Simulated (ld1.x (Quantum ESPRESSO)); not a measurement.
**Building the RRKJ potential for vanadium (V) (PBEsol, scalar-relativistic).**

vanadium, norm-conserving RRKJ (Kleinman–Bylander form), made with ld1.x (Quantum ESPRESSO) 7.5 (PBEsol, scalar-relativistic). Core [Ne] 3s2, reference 3p6 3d3 4s1 4p0 (charge +1). Waves: 3p (bound): rc 1.25 bohr; 3d (bound): rc 2.20 bohr; 4s (bound): rc 2.45 bohr. Local part: the s channel. Core correction: a·sin(br)/r model core inside 1.00 bohr.

All-electron outer shells of the reference configuration (PBEsol, scalar-relativistic, ld1.x):

```tsv
shell	level (eV)	outermost node (bohr)	outermost maximum (bohr)
3s	-77.64	0.38	0.82
3p	-51.56	0.35	0.84
3d	-12.65	–	0.90
4s	-10.90	1.17	2.59
4p	-6.81	1.29	3.16
```

(1) Estimate the cutoffs (Ry, on a coarse ladder) from which the occupation-weighted sum of valence levels, in a spherical-Bessel basis at the reference potential, stays within 10 and 1 mRy of its value at 400 Ry.

(2) Does the potential have ghost states?

(3) Which valence shell sets the plane-wave cutoff?

(4) Tests: 3p6 3d3 4s2 4p0; 3p6 3d3 4s0 4p0; 3p6 3d2 4s0 4p0; 3p6 3d4 4s0 4p0; 3p6 3d3 4s0 4p1; 3p6 3d4 4s1 4p0; 3p6 3d3 4s1 4p1. Which has the largest error in its energy relative to the reference configuration, and how large is it?

Results:

(1) 80 Ry and 100 Ry.

(2) No extra level below or beside the all-electron valence levels (p, d, s, f tested).

(3) 3p: its level needs 80 Ry to come within 1 mRy, against 40 Ry for 3d.

(4) 3p6 3d3 4s0 4p1, with -961 meV (all-electron minus pseudo) on +4.11 eV.

The run behind this took 1.4 s of wall time on one thread (processor not recorded).
